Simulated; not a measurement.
C10H8O can be A, `Oc1ccc2ccccc2c1`, or B, `Oc1cccc2ccccc12`.

Computed with an electronic-structure code on PBE0-D4/def2-TZVP structures; ΔE is electronic, products minus reactants. CBS: MP2 limit from def2 TZ/QZ plus the TZ coupled-cluster correction, frozen cores. DFT in def2-TZVPP. B3LYP here is the variant with VWN-RPA as its local correlation; programs differ in this. One conformer a species, not always the lowest.

A:

```xyz
19

O     3.236    0.775    1.380
C     2.015    0.323    0.999
C     1.433   -0.807    1.610
C     0.203   -1.247    1.211
C    -0.509   -0.588    0.187
C    -1.781   -1.021   -0.244
C    -2.445   -0.360   -1.239
C    -1.860    0.768   -1.847
C    -0.629    1.212   -1.451
C     0.084    0.551   -0.425
C     1.353    0.987    0.001
H     3.577    0.216    2.083
H     1.970   -1.324    2.400
H    -0.241   -2.116    1.684
H    -2.223   -1.891    0.230
H    -3.422   -0.700   -1.564
H    -2.393    1.287   -2.636
H    -0.181    2.081   -1.921
H     1.814    1.854   -0.458
```

B:

```xyz
19

O     2.229    0.361   -1.789
C     1.555    0.429   -0.617
C     2.203    0.979    0.458
C     1.558    1.078    1.700
C     0.276    0.632    1.863
C    -0.416    0.059    0.776
C    -1.740   -0.413    0.909
C    -2.404   -0.971   -0.147
C    -1.769   -1.087   -1.396
C    -0.487   -0.640   -1.560
C     0.225   -0.054   -0.490
H     1.659    0.000   -2.471
H     3.217    1.336    0.327
H     2.091    1.518    2.535
H    -0.224    0.711    2.822
H    -2.224   -0.323    1.875
H    -3.421   -1.328   -0.026
H    -2.297   -1.534   -2.231
H    -0.030   -0.755   -2.538
```

Which isomer does CCSD(T)/CBS put lower? Give the gap. (Estimate.)

The program gave: A, by 2.8 kJ/mol.

Give E(B) − E(A) in kJ/mol with CCSD/def2-TZVPP, B3LYP, CCSD(T)/def2-TZVPP, PBE0-D4, ωB97M-V, LDA (SPW92), CCSD(T)/def2-SVP. (Estimate.)

Computed: CCSD/def2-TZVPP 3.8, B3LYP 4.6, CCSD(T)/def2-TZVPP 2.8, PBE0-D4 3.0, ωB97M-V 3.5, LDA (SPW92) 0.2, CCSD(T)/def2-SVP 2.6. None reverses the order clearly.

Largest T1 diagnostic: 0.011.

Leaving LDA and LC-ωPBE aside and taking each functional with its dispersion term where it has one, the values, not all of them listed here, spread over 1.7 kJ/mol, from PBE-D4 to BHLYP-D4. LDA lies −3.1 kJ/mol from PBE without D4. In def2-TZVPP, CCSD(T) changes the Hartree–Fock value by −5.3 kJ/mol (the triples alone add −1.1 kJ/mol) and MP2 changes it by −5.9 kJ/mol.

Wall times of runs on species here (19 atoms): LC-wPBE/def2-TZVPP single point (2 runs), 3 to 3.9 s each; CCSD(T)/def2-SVP single point (2 runs), 3.4 to 6 s each; PBE-D4/def2-TZVPP single point (2 runs), 5 to 5.5 s each; wB97M-V/def2-TZVPP single point (2 runs), 5.5 to 9.1 s each; B97M-V/def2-TZVPP single point (2 runs), 5.5 to 11 s each; CCSD(T)/def2-TZVPP single point (2 runs), 31 to 33 s each. They ran on one NVIDIA H100 GPU, with 4 threads of AMD EPYC 7R13. The hosts and some GPUs were shared, so the times are rough. The program was a development build.
